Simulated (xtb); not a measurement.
xtb input (GFN2-xTB):

```bash
xtb mol.xyz --gfn 2 --ohess tight --chrg 0 --uhf 0
```
mol.xyz:
```
4

Ta     0.29818924     0.30339365     0.42678400
O      1.54403620    -0.45743394    -0.45534329
O     -0.69396907    -0.80722603     1.28080653
Cl    -1.14836509     1.03468271    -1.23887144
```

Output:

```
           -------------------------------------------------
          |                Calculation Setup                |
           -------------------------------------------------

           -------------------------------------------------
          |                 G F N 2 - x T B                 |
           -------------------------------------------------

        Reference                      10.1021/acs.jctc.8b01176
      * Hamiltonian:
        H0-scaling (s, p, d)           1.850000    2.230000    2.230000
        zeta-weighting                 0.500000
      * Dispersion:
        s8                             2.700000
        a1                             0.520000
        a2                             5.000000
        s9                             5.000000
      * Repulsion:
        kExp                           1.500000    1.000000
        rExp                           1.000000
      * Coulomb:
        alpha                          2.000000
        third order                    shell-resolved
        anisotropic                    true
        a3                             3.000000
        a5                             4.000000
        cn-shift                       1.200000
        cn-exp                         4.000000
        max-rad                        5.000000

          ...................................................
          :                      SETUP                      :
          :.................................................:
          :  # basis functions                  28          :
          :  # atomic orbitals                  26          :
          :  # shells                           10          :
          :  # electrons                        24          :
          :  max. iterations                   250          :
          :  Hamiltonian                  GFN2-xTB          :
          :  restarted?                      false          :
          :  GBSA solvation                  false          :
          :  PC potential                    false          :
          :  electronic temp.          300.0000000     K    :
          :  accuracy                    1.0000000          :
          :  -> integral cutoff          0.2500000E+02      :
          :  -> integral neglect         0.1000000E-07      :
          :  -> SCF convergence          0.1000000E-05 Eh   :
          :  -> wf. convergence          0.1000000E-03 e    :
          :  Broyden damping             0.4000000          :
          :  net charge                          0          :
          :  unpaired electrons                  0          :
          ...................................................

 iter      E             dE          RMSdq      gap      omega  full diag
   1    -14.3249270 -0.143249E+02  0.134E+01    0.77       0.0  T
   2    -14.4238555 -0.989285E-01  0.140E+01    3.41       1.0  T
   3    -14.6593150 -0.235460E+00  0.853E+00    1.94       1.0  T
   4    -14.6644084 -0.509337E-02  0.399E+00    1.96       1.0  T
   5    -14.6706881 -0.627969E-02  0.191E+00    1.54       1.0  T
   6    -14.6722080 -0.151991E-02  0.120E+00    1.78       1.0  T
[...]
 q only:       -2.867       1.399       2.742       4.133       3.522       0.125
  q+dip:       -3.688       3.231       3.296       4.686       6.161       0.393
   full:       -4.200       3.468       3.595       5.805       6.797       0.605

           -------------------------------------------------
          |                Geometry Summary                 |
           -------------------------------------------------

      molecular mass/u    :      248.3996231
   center of mass at/Å    :        0.0863861       0.2854556       0.1672300
  moments of inertia/u·Å² :        0.8552729E+02   0.1883316E+03   0.2386071E+03
rotational constants/cm⁻¹ :        0.1971024E+00   0.8951036E-01   0.7065018E-01

 * 3 selected distances

     #   Z          #   Z                                           value/Å
     1  73 Ta       2   8 O                                       1.7378029
     1  73 Ta       3   8 O                                       1.7376356 (min)
     1  73 Ta       4  17 Cl                                      2.2548722 (max)

 * 2 distinct bonds (by element types)

   Z      Z             #   av. dist./Å        max./Å        min./Å
   8 O   73 Ta          2     1.7377193     1.7378029     1.7376356
  17 Cl  73 Ta          1     2.2548722     2.2548722     2.2548722

           -------------------------------------------------
          |               Frequency Printout                |
           -------------------------------------------------
 projected vibrational frequencies (cm⁻¹)
eigval :       -0.00    -0.00    -0.00     0.00     0.00     0.00
eigval :      138.60   153.15   216.14   309.43   692.58   705.45
 reduced masses (amu)
   1: 53.09   2: 26.08   3:119.38   4:126.75   5:126.79   6: 66.82   7: 49.61   8: 33.33
   9: 30.87  10: 55.80  11: 33.72  12: 22.96
 IR intensities (km·mol⁻¹)
   1:  4.62   2: 16.04   3:  2.40   4:  2.81   5:  0.81   6:  6.67   7:103.13   8:  1.25
   9: 50.59  10: 12.97  11:  1.38  12:  4.44
 Raman intensities (Ä⁴*amu⁻¹)
   1:  0.00   2:  0.00   3:  0.00   4:  0.00   5:  0.00   6:  0.00   7:  0.00   8:  0.00
   9:  0.00  10:  0.00  11:  0.00  12:  0.00
 output can be read by thermo (or use thermo option).
 writing <g98.out> molden fake output.
 recommended (thermochemical) frequency scaling factor: 1.0
           -------------------------------------------------
          |             Thermodynamic Functions             |
           -------------------------------------------------

cs  symmetry found (for desy threshold:  0.10E+00) used in thermo
Note: The following floating-point exceptions are signalling: IEEE_UNDERFLOW_FLAG IEEE_DENORMAL
normal termination of xtb

          ...................................................
          :                      SETUP                      :
          :.................................................:
          :  # frequencies                           6      :
          :  # imaginary freq.                       0      :
          :  linear?                             false      :
          :  only rotor calc.                    false      :
          :  symmetry                               cs      :
          :  rotational number                       1      :
          :  scaling factor                  1.0000000      :
          :  rotor cutoff                   50.0000000 cm⁻¹ :
          :  imag. cutoff                  -20.0000000 cm⁻¹ :
          :.................................................:

    mode    ω/cm⁻¹     T·S(HO)/kcal·mol⁻¹    T·S(FR)/kcal·mol⁻¹   T·S(vib)
   ------------------------------------------------------------------------
       1    138.60    -0.84169 ( 98.33%)    -0.75429 (  1.67%)    -0.84024
       2    153.15    -0.78496 ( 98.88%)    -0.72476 (  1.12%)    -0.78429
       3    216.14    -0.59368 ( 99.71%)    -0.62275 (  0.29%)    -0.59376
   ------------------------------------------------------------------------

   temp. (K)  partition function   enthalpy   heat capacity  entropy
                                   cal/mol     cal/K/mol   cal/K/mol   J/K/mol
 298.15  VIB   8.38                 1551.104      8.920      9.421
         ROT  0.150E+06              888.752      2.981     26.663
         INT  0.126E+07             2439.856     11.901     36.083
         TR   0.379E+28             1481.254      4.968     42.411
         TOT                        3921.1099    16.8694    78.4943   328.4203

       T/K    H(0)-H(T)+PV         H(T)/Eh          T*S/Eh         G(T)/Eh
   ------------------------------------------------------------------------
    298.15    0.624869E-02    0.112956E-01    0.372952E-01   -0.259996E-01
   ------------------------------------------------------------------------

         :::::::::::::::::::::::::::::::::::::::::::::::::::::
         ::                  THERMODYNAMIC                  ::
         :::::::::::::::::::::::::::::::::::::::::::::::::::::
         :: total free energy         -14.659815881475 Eh   ::
         ::.................................................::
         :: total energy              -14.633816293127 Eh   ::
         :: zero point energy           0.005046919910 Eh   ::
         :: G(RRHO) w/o ZPVE           -0.031046508258 Eh   ::
         :: G(RRHO) contrib.           -0.025999588348 Eh   ::
         :::::::::::::::::::::::::::::::::::::::::::::::::::::

optimized geometry written to: xtbopt.xyz

           -------------------------------------------------
          | TOTAL ENERGY              -14.633816293127 Eh   |
          | TOTAL ENTHALPY            -14.622520686922 Eh   |
          | TOTAL FREE ENERGY         -14.659815881475 Eh   |
          | GRADIENT NORM               0.000159479108 Eh/α |
          | HOMO-LUMO GAP               1.560132392838 eV   |
           -------------------------------------------------

------------------------------------------------------------------------
------------------------------------------------------------------------
 total:
 SCF:
 ANC optimizer:
 analytical hessian:
```
